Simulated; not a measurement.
The numbers below are computed, except where a source is named.
Pa77+, 14 electrons, occupied as [Ne] 3s2 3p1 5p1 (not the ground configuration). Level of theory: Dirac Kohn-Sham, PBEsol, spin-unpolarised, spherical densities, point nucleus; open shells fill j = l - 1/2 first (a radial shooting solver on a logarithmic mesh with Libxc functionals).

Unscreened Slater integrals over Kohn-Sham orbitals (eV). Large and small components are both included. Empty in this configuration: 3p3/2.

\begin{tabular}{lr}
integral & value \\ \hline
F0(5p1/2,5p1/2) & 58.915 \\
F0(5p1/2,3p1/2) & 79.852 \\
G0(5p1/2,3p1/2) & 4.3048 \\
F0(5p1/2,3s1/2) & 78.754 \\
G1(5p1/2,3s1/2) & 3.8753 \\
F0(5p1/2,2p3/2) & 88.784 \\
G2(5p1/2,2p3/2) & 4.1183 \\
F0(5p1/2,3p3/2) & 78.368 \\
G2(5p1/2,3p3/2) & 4.8646 \\
F0(3p1/2,3p1/2) & 189.89 \\
F0(3p1/2,3s1/2) & 182.09 \\
G1(3p1/2,3s1/2) & 110.10 \\
F0(3p1/2,2p3/2) & 245.83 \\
G2(3p1/2,2p3/2) & 27.663 \\
F0(3p1/2,3p3/2) & 178.86 \\
G2(3p1/2,3p3/2) & 82.514 \\
F0(3s1/2,3s1/2) & 176.03 \\
F0(3s1/2,2p3/2) & 228.61 \\
G1(3s1/2,2p3/2) & 24.039 \\
F0(3s1/2,3p3/2) & 172.76 \\
G1(3s1/2,3p3/2) & 110.51 \\
F0(2p3/2,2p3/2) & 444.15 \\
F2(2p3/2,2p3/2) & 211.10 \\
F0(2p3/2,3p3/2) & 224.97 \\
F2(2p3/2,3p3/2) & 60.704 \\
G0(2p3/2,3p3/2) & 24.681 \\
G2(2p3/2,3p3/2) & 27.090 \\
F0(3p3/2,3p3/2) & 170.13 \\
F2(3p3/2,3p3/2) & 83.800 \\
\end{tabular}

Run time: the run behind this needed 0.09 s on one thread of Arm Neoverse N1. The host was shared, so the time is rough.
